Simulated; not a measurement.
All-electron atom: the berkelium ion Bk40+ in [Kr] 4d10 4f11.

All-electron calculation, scalar-relativistic Kohn-Sham, SCAN, spin-polarised, spherical densities, finite nucleus; open shells are filled with parallel spins first (spin-orbit coupling, left out, can overturn this in heavy ions); meta-GGA in the generalised Kohn-Sham scheme; Fermi nuclear charge, rms radius 5.82 fm (estimated from 0.836 A^(1/3) + 0.57 fm). Program: a radial shooting solver on a logarithmic mesh with Libxc functionals.

Energy parts (eV):
part                       energy
total                  -848318.16
kinetic                1024475.97
electron-nucleus      -2082910.42
Hartree                 222680.04
exchange-correlation    -12563.75

Orbitals (lengths in bohr, moments of r in powers of bohr; r(max) is where P^2 peaks; r(90%) holds 90 % of the orbital's charge):
orbital,occ.,eigenvalue (eV),r(90%),r(max)
1s up,1,-133696.9,0.0235,0.007358
1s down,1,-133697.0,0.0235,0.007358
2s up,1,-26754.77,0.0827,0.04440
2s down,1,-26754.44,0.0827,0.04440
2p up,3,-22070.31,0.0819,0.03855
2p down,3,-22070.00,0.0819,0.03855
3s up,1,-7958.316,0.200,0.1259
3s down,1,-7954.260,0.200,0.1259
3p up,3,-6666.922,0.212,0.1300
3p down,3,-6662.124,0.211,0.1299
3d up,5,-5637.826,0.199,0.1066
3d down,5,-5633.609,0.199,0.1066
4s up,1,-3092.306,0.410,0.2773
4s down,1,-3084.121,0.410,0.2774
4p up,3,-2657.094,0.443,0.2971
4p down,3,-2649.494,0.444,0.2972
4d up,5,-2255.795,0.461,0.2973
4d down,5,-2248.157,0.462,0.2975
4f up,7,-1858.087,0.449,0.2510
4f down,4,-1849.268,0.450,0.2511

The highest occupied level is 4f down at -1849.3 eV. The electron density at the nucleus is 1.052e+07 e/bohr^3 (large components only). The density falls to 0.001 e/bohr^3 at r = 0.97 bohr.

Empty levels of this run are not shown, since the potential may be unsettled where no density lies.

Time and hardware: the calculation behind this took 0.23 s (wall time) on one thread (processor not recorded).
